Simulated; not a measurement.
`O/C(F)=N/[SiH3]` + `CB1CN1` → `CB1CN1[SiH3]` + `N=C(O)F`  (ligand exchange at the Si–N bond)

Program: an electronic-structure code. Geometries: PBE0-D4/def2-TZVP. ΔE: electronic, gas phase. CCSD(T)/CBS adds triple-zeta CCSD(T) − MP2 to the extrapolated MP2 energy (def2 sets, frozen cores). DFT in def2-TZVPP. One conformer a species, not always the lowest.

`O/C(F)=N/[SiH3]`:

```xyz
9

O    -2.001   -0.794    1.190
C    -0.782   -0.414    0.835
F    -0.002   -0.532    1.904
N    -0.427   -0.019   -0.286
Si    1.116    0.499   -0.864
H    -2.555   -0.703    0.405
H     0.972    1.891   -1.358
H     1.495   -0.382   -1.996
H     2.185    0.454    0.170
```

`CB1CN1`:

Z-matrix (Å, degrees):
```
C
B 1 1.548
H 1 1.094 2 110.2
H 1 1.094 2 110.2 3 116.7
H 1 1.092 2 113.2 3 -121.7
C 2 1.565 1 153.3 3 -58.4
N 2 1.347 1 146.7 3 121.8
H 6 1.091 2 121.7 1 -79.0
H 6 1.090 2 121.8 1 79.2
H 7 1.002 2 158.0 1 0.8
```

`CB1CN1[SiH3]`:

Z-matrix (Å, degrees):
```
C
B 1 1.546
H 1 1.091 2 113.3
H 1 1.094 2 110.1 3 121.8
H 1 1.094 2 110.1 3 -121.8
C 2 1.541 1 153.7 3 180.0
N 2 1.366 1 144.5 3 0.0
H 6 1.089 2 122.1 1 80.5
H 6 1.089 2 122.1 1 -80.5
Si 7 1.714 2 160.8 1 0.2
H 10 1.487 7 110.2 2 120.2
H 10 1.485 7 108.8 2 -0.2
H 10 1.487 7 110.2 2 -120.6
```

`N=C(O)F`:

```xyz
6

N     0.135   -0.596   -0.875
C    -0.134   -0.025    0.203
O     0.360    1.136    0.601
F    -0.957   -0.476    1.139
H    -0.358   -1.477   -0.972
H     0.953    1.438   -0.097
```

Q: Is it downhill or uphill in electronic energy at CCSD(T)/CBS, and by how much? (An estimate is asked.)

A: Computed: Downhill: ΔE = -5.8 kcal/mol.

Q: What do these levels give: r2SCAN-D4, ωB97M-V, PBE0, CCSD(T)/def2-TZVPP, HF/def2-QZVPP, CCSD/CBS(def2)? (Best estimate.)

A: Computed: r2SCAN-D4 -5.1, ωB97M-V -5.1, PBE0 -4.6, CCSD(T)/def2-TZVPP -6.0, HF/def2-QZVPP -6.4, CCSD/CBS(def2) -5.9 kcal/mol.

Largest T1 diagnostic among the species: 0.013.

Wall-clock times of runs on species here (6 to 13 atoms): PBE0-D4/def2-TZVPP single point (4 runs), 1.2 to 3.1 s each on 2 to 4 threads; B97M-V/def2-TZVPP single point (3 runs), 4.3 to 11 s each on 2 threads; PBE0-D4/def2-TZVP relaxation (4 runs), 15 s to 2.5 min each on 2 to 4 threads; PBE0-D4/def2-TZVP vibrational analysis (3 runs), 36 s to 2.1 min each on 2 threads. They ran on various AMD EPYC, Arm Neoverse and Intel Xeon processors. The hosts were shared with other jobs. The program was a development build.
